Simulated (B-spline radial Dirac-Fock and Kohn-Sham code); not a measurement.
Core-level shifts of thorium with charge state

Level of theory: multi-electron Dirac-Fock with separately optimised hole states, Breit and Lamb-shift corrections added in first order; a radial finite-basis atomic code. Each ion is free and in its tabulated ground configuration. Correlation energy is missing from these numbers.

Reference: Th³⁶⁺, [Kr] 4d10 4f8, with K 110981.6 eV, L2 21021.2 eV, M1 6490.5 eV, M3 5348.6 eV, M5 4635.1 eV, Kα1 (K-L3) 93354.9 eV, Kβ1 (K-M3) 105633.0 eV, Lα1 (L3-M5) 12991.6 eV. Shifts from it, in eV (a dash: the subshell is empty, belongs to an open shell averaged over j, or its hole state is left out as unreliable):

```
  ion  configuration       K      L2      M1      M3      M5    Kα1    Kβ1    Lα1
Th³⁷⁺  [Kr] 4d10 4f7       ?       ?       ?       ?       ?      ?      ?      ?
Th³⁸⁺  [Kr] 4d10 4f6  +156.0  +158.8  +159.4  +158.1  +158.8  -3.53  -2.07  +0.76
Th³⁹⁺  [Kr] 4d10 4f5  +236.1  +240.4  +241.1  +239.1  +240.2  -5.37  -2.94  +1.32
Th⁴⁰⁺  [Kr] 4d10 4f4  +317.7  +323.4  +324.1  +321.4  +323.0  -7.26  -3.69  +2.00
```

Task: Give the missing shifts for Th³⁷⁺.

Result: K +77.3, L2 +78.6, M1 +79.0, M3 +78.4, M5 +78.7, Kα1 -1.74, Kβ1 -1.09, Lα1 +0.32 (eV).

Over this range K (1s) moves by +317.7 eV and Kα1 by -7.3 eV: a line is a difference of two levels that shift in the same direction.

Values without a named source are computed, but for edge energies of neutral atoms, which are taken from tables.
